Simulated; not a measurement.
A set of 12 reactions (ligand exchange), with CCSD(T)/CBS values in kJ/mol:

```csv
reaction,ΔE
`C#CCC[SiH3]` + `N=C(O)CO` → `OC/C(O)=N\[SiH3]` + `C#CCC`,-58.8
`C[Se][GaH2]` + `O[SiH3]` → `[SiH3][O][GaH2]` + `C[SeH]`,31.3
`[F][GaH][SH]` + `C[SeH]` → `C[Se][GaH][F]` + H₂S,-14.8
`O[B]([AlH2])CCl` + `CCNC` → `CC[N](C)[AlH2]` + `OBCCl`,-124.1
`[F][GeH2][GaH2]` + `OC(F)(F)F` → `[F][GeH2][O]C(F)(F)F` + `[GaH3]`,-6.4
`F[SiH2]C[SiH2]Cl` + `N[SiH](O)F` → `O[SiH](F)N[SiH2]F` + `C[SiH2]Cl`,-66.8
`S[SiH2]CCl` + H₂S → `S[SiH2]S` + `CCl`,-62.5
`FBO[SiH2][SiH3]` + `[OH][Sc]([OH])[OH]` → `[OH][Sc]([OH])[O][SiH3]` + `FBO[SiH3]`,-119.6
`[NH2][AlH][SiH2][TeH]` + H₂S → `S[SiH2][TeH]` + `[NH2][AlH2]`,-40.3
`C/N=C(\C)[SiH3]` + `C[N](C)[Y]([OH])[OH]` → `C[N](C)[Y]([OH])[O][SiH3]` + `C/C=N/C`,-140.1
`BC([SiH3])C#C` + `ClC[TeH]` → `[SiH3][Te]CCl` + `BCC#C`,-44.3
`[SiH3][SbH2]` + `OB(O)O[SiH3]` → `OB(O[SiH3])O[SiH3]` + `[SbH3]`,-38.9
```

Computed with an electronic-structure code on PBE0-D4/def2-TZVP structures; ΔE is electronic, products minus reactants. CCSD(T)/CBS is the MP2 limit (def2-TZVPP, def2-QZVPP) plus CCSD(T) − MP2 in def2-TZVPP, frozen cores. This one scheme is used for every species. Double bonds are as drawn, so ΔE can hold a change between cis and trans. Functionals use def2-TZVPP. B3LYP here is the variant with VWN-RPA as its local correlation; programs differ in this. Elements past krypton have def2 core potentials. For Ga, Ge, Sb, Sc, Se, Te, Y outer-core shells are correlated without core-valence functions, which leaves a few kJ/mol of doubt a bond. Scalar relativity is left out up to krypton. Each species was taken in one conformer, which may not be the lowest. Close contacts that the SMILES don't draw, and that count in the energies: Cl···Al 2.60 Å in `O[B]([AlH2])CCl`.

Q: Give the mean, mean absolute and largest difference (level minus CCSD(T)/CBS, kJ/mol) for: PBE0-D4, B3LYP-D4, ωB97M-V, PBE, PBE0, B3LYP, HF/def2-TZVPP, MP2/def2-TZVPP, CCSD/def2-TZVPP, HF/def2-QZVPP, SCS-MP2/def2-QZVPP, HF/CBS(def2), MP2/CBS(def2), CCSD/CBS(def2). (Best estimate.)

A: The calculation gave: 
| level | mean | mean absolute | largest |
| --- | --- | --- | --- |
| PBE0-D4 | 5.9 | 6.7 | 20.4 |
| B3LYP-D4 | -1.3 | 2.7 | -7.3 |
| ωB97M-V | -0.5 | 3.1 | -6.1 |
| PBE | 9.1 | 9.8 | 27.4 |
| PBE0 | 6.0 | 7.2 | 17.7 |
| B3LYP | -1.2 | 2.8 | -7.5 |
| HF/def2-TZVPP | -12.3 | 13.7 | -32.6 |
| MP2/def2-TZVPP | -3.7 | 4.4 | -10.1 |
| CCSD/def2-TZVPP | -1.9 | 3.9 | -8.7 |
| HF/def2-QZVPP | -13.5 | 14.7 | -34.9 |
| SCS-MP2/def2-QZVPP | -5.8 | 6.2 | -14.1 |
| HF/CBS(def2) | -13.6 | 14.9 | -35.2 |
| MP2/CBS(def2) | -3.1 | 3.9 | -10.4 |
| CCSD/CBS(def2) | -1.3 | 1.5 | -4.5 |

The largest T1 diagnostic in the set is 0.016, for `[OH][Sc]([OH])[OH]` (customary mark 0.02).

CCSD(T)/CBS is a level of theory with its own doubt, and the functionals carry their triple-zeta basis error, so these figures describe this set and don't rank the functionals.

Wall-clock times of runs on species here (3 to 17 atoms): PBE0-D4/def2-TZVPP single point (45 runs), 0.25 to 9 s each on 2 to 4 threads, plus one NVIDIA H100 GPU for 5 of the runs; B97M-V/def2-TZVPP single point (35 runs), 0.55 to 75 s each on 2 to 4 threads, plus one NVIDIA H100 GPU for 3 of the runs; wB97M-V/def2-TZVPP single point (45 runs), 0.7 to 25 s each on 2 to 4 threads, plus one NVIDIA H100 GPU for 5 of the runs; MP2/def2-QZVPP single point (36 runs), 3.3 to 43 s each on 2 to 4 threads, plus one NVIDIA H100 GPU for 6 of the runs; PBE0-D4/def2-TZVP relaxation (45 runs), 0.6 s to 2 min each on 2 to 4 threads, plus one NVIDIA H100 GPU for 6 of the runs; PBE0-D4/def2-TZVP vibrational analysis (33 runs), 2.9 s to 3 min each on 2 to 4 threads, plus one NVIDIA H100 GPU for one of the runs. They ran on various AMD EPYC, Arm Neoverse and Intel Xeon processors (where recorded). Some hosts and some GPUs were shared with other jobs. The program was a development build.
